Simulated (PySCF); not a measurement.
## NMR parameters of B(NH2Me)Me3

B(NH2Me)Me3, C4H14BN, point group Cs.

Cartesian coordinates in Å; atom numbers follow the order of the lines, from 1:
```xyz
20

B    -0.129   -0.193   -0.454
N    -0.117   -0.217    1.219
C     0.542    0.887    1.919
H     0.309   -1.108    1.482
H    -1.097   -0.283    1.503
H     0.484    0.773    3.012
H     1.595    0.925    1.613
H     0.067    1.830    1.624
C     1.422   -0.224   -0.927
H     1.463   -0.331   -2.024
H     1.991   -1.080   -0.518
H     1.991    0.694   -0.691
C    -0.927    1.151   -0.889
H    -1.064    1.148   -1.984
H    -0.398    2.092   -0.654
H    -1.943    1.223   -0.456
C    -0.929   -1.556   -0.829
H    -1.969   -1.583   -0.451
H    -0.427   -2.476   -0.472
H    -1.001   -1.657   -1.925
```

GIAO calculations in PySCF on the PBE0-D3(BJ)/def2-SVP structure: isolated species, non-relativistic, equivalent atoms averaged; basis pcSseg-1.

(1) Give the isotropic shieldings (ppm) with KT2, PBE0.

(2) And the chemical shifts, against references computed in the same way?

(3) Which part of the shielding of N2 depends on the functional?

(4) What couplings does B3LYP/pcJ-1 (spin–dipole term only in couplings to heteroatoms) give?

## Answers

(1) 
```json
{"atoms": "N2", "environment": "nitrogen bonded to C, B, 2 H", "KT2": "188.7", "PBE0": "194.7"}
{"atoms": "C3", "environment": "carbon bonded to N, 3 H", "KT2": "155.4", "PBE0": "157.2"}
{"atoms": "C9/C13/C17", "environment": "carbon bonded to B, 3 H", "KT2": "174.8", "PBE0": "175.2"}
{"atoms": "B1", "environment": "boron bonded to 3 C, N", "KT2": "110.0", "PBE0": "111.5"}
{"atoms": "H6/H7/H8", "environment": "hydrogen on a carbon bonded to N", "KT2": "28.79", "PBE0": "28.91"}
{"atoms": "H4/H5", "environment": "hydrogen on a nitrogen bonded to C, B", "KT2": "29.22", "PBE0": "29.37"}
{"atoms": "H10/H11/H12/H14/H15/H16/H18/H19/H20", "environment": "hydrogen on a carbon bonded to B", "KT2": "31.49", "PBE0": "31.59"}
{"atoms": "HOMO–LUMO gap (eV)", "environment": "–", "KT2": "5.66", "PBE0": "7.84"}
```

(2) 
```tsv
atoms	nucleus, reference	KT2	PBE0
N2	15N, NH3	75.6	70.9
C3	13C, TMS	27.8	27.2
C9/C13/C17	13C, TMS	8.4	9.2
B1	11B, BF3·OEt2	-10.1	-10.8
H6/H7/H8	1H, TMS	2.39	2.36
H4/H5	1H, TMS	1.96	1.89
H10/H11/H12/H14/H15/H16/H18/H19/H20	1H, TMS	-0.32	-0.32
```

(3) Diamagnetic: KT2 320, PBE0 321 ppm; paramagnetic: KT2 -132, PBE0 -126 ppm. The diamagnetic part, set mainly by inner electrons, hardly moves; the paramagnetic part goes with low-lying magnetically allowed excitations and carries the spread.

(4) 1J(C3,H6) = 144.9, 1J(C9,H10) = 119.7, 1J(N2,H4) = -70.8, 1J(B1,C9) = 50.9, 1J(N2,C3) = -6.6, 2J(H10,H11) = -14.3, 2J(H4,H5) = -13.7, 2J(H6,H7) = -13.3, 2J(B1,H10) = -4.1, 2J(C9,C13) = 3.7, 2J(C3,H4) = -2.7, 2J(N2,C9) = -2.4, 2J(B1,H4) = -2.4, 3J(H4,H6) = 7.9 Hz (averaged over equivalent pairs; isotopes 13C, 1H, 15N, 11B).

Experimental scales use liquid or dissolved standards, which lie at an offset from isolated NH3 (liquid NH3: subtract about 20 ppm).

Wall-clock times with 20 atoms in the input: PBE0/pcSseg-1 NMR shielding, 38 s; KT2/pcSseg-1 NMR shielding, 45 s; B3LYP/pcJ-1 indirect spin-spin coupling, 95 s. They ran on one thread of Intel Xeon Platinum 8259CL. This isn't a like-for-like benchmark. The hosts were shared with other jobs, which can slow a run.
